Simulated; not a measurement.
`OB[SiH2][AlH2]` + `CCCO` → `CC[CH](O)[AlH2]` + `OB[SiH3]`  (formal exchange of groups at the Al–Si bond)

Calculated with an electronic-structure code (gas phase, PBE0-D4/def2-TZVP geometries, no zero-point term in ΔE). CCSD(T)/CBS adds triple-zeta CCSD(T) − MP2 to the extrapolated MP2 energy (def2 sets, frozen cores). One conformer a species, not always the lowest.

`OB[SiH2][AlH2]`:

```xyz
10

O     1.436    1.866    0.271
B     0.148    1.475    0.136
Si   -0.427   -0.314    0.877
Al   -0.267   -1.966   -0.930
H     1.624    2.715   -0.140
H    -0.621    2.176   -0.474
H    -1.859   -0.230    1.298
H     0.384   -0.734    2.056
H    -1.279   -1.904   -2.156
H     0.861   -3.085   -0.939
```

`CCCO`:

Z-matrix (Å, degrees):
```
C
C 1 1.519
H 1 1.094 2 111.3
H 1 1.092 2 111.4 3 120.2
H 1 1.093 2 111.1 3 -119.8
C 2 1.516 1 112.3 3 59.4
H 2 1.097 1 109.7 3 -61.9
H 2 1.094 1 110.5 3 -179.1
O 6 1.412 2 113.3 1 177.5
H 6 1.101 2 109.8 1 -57.8
H 6 1.094 2 109.9 1 59.5
H 9 0.961 6 108.2 2 59.3
```

`CC[CH](O)[AlH2]`:

Cartesian coordinates in Å:
```
C 0.525 -1.589 -0.920
C 0.090 -0.746 0.271
C -0.018 0.746 -0.042
O -0.983 1.025 -1.056
Al -0.474 1.835 1.550
H 0.629 -2.641 -0.647
H 1.489 -1.248 -1.310
H -0.205 -1.546 -1.733
H -0.874 -1.117 0.639
H 0.809 -0.877 1.088
H 0.982 1.077 -0.382
H -0.719 0.577 -1.865
H 0.513 1.751 2.797
H -1.766 2.752 1.609
```

`OB[SiH3]`:

Z-matrix (Å, degrees):
```
Si
B 1 2.027
H 1 1.492 2 109.6
H 1 1.488 2 113.7 3 -121.5
H 1 1.492 2 109.6 3 117.0
O 2 1.350 1 119.4 3 121.3
H 2 1.206 1 121.4 3 -58.6
H 6 0.962 2 113.7 1 -180.0
```

| species | CCSD(T)/CBS(def2) energy (Eh) |
| --- | --- |
| `OB[SiH2][AlH2]` | -634.67870 |
| `CCCO` | -194.14342 |
| `CC[CH](O)[AlH2]` | -436.73082 |
| `OB[SiH3]` | -392.07510 |

(1) Work out ΔE.

Largest T1 diagnostic among the species: 0.015.

## Answers

(1) ΔE = (-436.73082) + (-392.07510) − (-634.67870) − (-194.14342) = 0.01620 Eh = +42.5 kJ/mol.

The D4 term adds −3.7 kJ/mol with B3LYP and −1.9 kJ/mol with PBE0; it sums over pairs of atoms, weighted by their polarisabilities, and B3LYP, whose exchange is more repulsive, gets the larger term.

B3LYP here is the variant with VWN-RPA as its local correlation; programs differ in this.

Wall times of runs on species here (8 to 14 atoms): PBE0-D4/def2-TZVP relaxation (4 runs), 17 to 84 s each on 2 to 4 threads; PBE0-D4/def2-TZVP vibrational analysis (3 runs), 57 s to 2.4 min each on 2 threads. They ran on AMD EPYC 9B45 or Arm Neoverse V1 (where recorded). Some hosts were shared with other jobs. The program was a development build.
